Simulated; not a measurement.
A set of 12 reactions (redistribution), with CCSD(T)/CBS values in kJ/mol:

```csv
reaction,ΔE
`[CH3][Al]([Cl])[SiH](O)F` + `CCBS` → `CC[SiH](O)F` + `[CH3][Al]([Cl])[BH]S`,-2.4
`C[O][SnH2][F]` + `OC[SiH](F)S` → `C[O][SnH2][SH]` + `OC[SiH](F)F`,-79.7
`[BH2][Zn][OH]` + `C[Si](N)(O)Br` → `[BH2][Zn][NH2]` + `C[Si](O)(O)Br`,-13.4
`[CH3][Al]([Cl])[SiH](O)F` + `[SiH3]S` → `[CH3][Al]([SiH3])[Cl]` + `O[SiH](F)S`,-36.1
`BBC[SiH3]` + `COBS` → `[SiH3]OBS` + `BBCC`,-113.3
`[SiH]Br` + `NC(F)(F)[SiH3]` → `N[Si]Br` + `FC(F)[SiH3]`,-160.8
`C[CH2][In]([NH2])[SH]` + `[F][Cd][Br]` → `[NH2][In]([SH])[Br]` + `C[CH2][Cd][F]`,-4.1
`[OH][InH][SH]` + `C[Si](C)(F)Br` → `[OH][InH][Br]` + `C[Si](C)(F)S`,3.2
`[SiH3][CH2][AlH][CH2]Cl` + `O[SiH](F)[SiH2]Cl` → `[SiH3][CH2][AlH][SiH2]Cl` + `O[SiH](F)CCl`,-4.7
`[CH3][Y]([NH2])[F]` + `[Na][Cl]` → `[CH3][Y]([F])[Cl]` + `[NH2][Na]`,87.2
`[CH3][GeH]([F])[F]` + `NBBr` → `[F][GeH2][F]` + `CB(N)Br`,4.3
`N[Si](N)([SiH3])[SiH3]` + `CCC[SiH2]O` → `O[SiH2]CC[SiH3]` + `C[Si](N)(N)[SiH3]`,-43.2
```

Isolated molecules relaxed with PBE0-D4/def2-TZVP; ΔE leaves out vibrations. CCSD(T)/CBS is the MP2 limit (def2-TZVPP, def2-QZVPP) plus CCSD(T) − MP2 in def2-TZVPP, frozen cores. This one scheme is used for every species. DFT in def2-TZVPP. B3LYP here is the variant with VWN-RPA as its local correlation; programs differ in this. Elements past krypton have def2 core potentials. For Br, Cd, Ge, In, Na, Sn, Y outer-core shells are correlated without core-valence functions, which leaves a few kJ/mol of doubt a bond. Scalar relativity is left out up to krypton. One conformer a species, not always the lowest. Close contacts that the SMILES don't draw, and that count in the energies: Cl···Al 2.48 Å in `[SiH3][CH2][AlH][CH2]Cl`; Cl···Al 2.50 Å in `[SiH3][CH2][AlH][SiH2]Cl`.

**Question.** Give the mean, mean absolute and largest difference (level minus CCSD(T)/CBS, kJ/mol) for: PBE-D4, r2SCAN-D4, PBE0-D4, B3LYP-D4, ωB97X-V, ωB97M-V, B2PLYP, PBE, r2SCAN, PBE0, B3LYP, SCS-MP2/def2-TZVPP, CCSD/def2-TZVPP, HF/CBS(def2). (Best estimate.)

**Answer.** Computed: 
```tsv
level	mean	mean absolute	largest
PBE-D4	3.2	6.8	15.8
r2SCAN-D4	0.2	3.9	-11.7
PBE0-D4	2.1	4.8	10.2
B3LYP-D4	0.6	3.2	-9.9
ωB97X-V	2.1	3.3	8.4
ωB97M-V	-0.5	2.8	-6.9
B2PLYP	-0.1	2.9	-10.8
PBE	3.7	7.1	16.7
r2SCAN	0.2	4.0	-12.2
PBE0	2.4	4.9	10.9
B3LYP	1.4	4.3	-10.9
SCS-MP2/def2-TZVPP	-1.5	3.0	-12.1
CCSD/def2-TZVPP	-0.3	2.2	7.2
HF/CBS(def2)	1.3	8.1	16.5
```

The largest T1 diagnostic in the set is 0.017, for `[BH2][Zn][OH]` (customary mark 0.02).

CCSD(T)/CBS is a level of theory with its own doubt, and the functionals carry their triple-zeta basis error, so these figures describe this set and don't rank the functionals.

Wall times of runs on species here (2 to 15 atoms): PBE-D4/def2-TZVPP single point (47 runs), 0.5 to 5 s each on 2 to 4 threads, plus one NVIDIA H100 GPU for 4 of the runs; wB97X-V/def2-TZVPP single point (47 runs), 1.5 to 16 s each on 2 to 4 threads, plus one NVIDIA H100 GPU for 4 of the runs; MP2/def2-QZVPP single point (40 runs), 3.1 to 47 s each on 2 to 4 threads, plus one NVIDIA H100 GPU for 8 of the runs; PBE0-D4/def2-TZVP vibrational analysis (34 runs), 4.3 s to 4.3 min each on 2 to 4 threads, plus one NVIDIA H100 GPU for 2 of the runs. They ran on various AMD EPYC, Arm Neoverse and Intel Xeon processors (where recorded). Some hosts and some GPUs were shared, so the times are rough. The program was a development build.
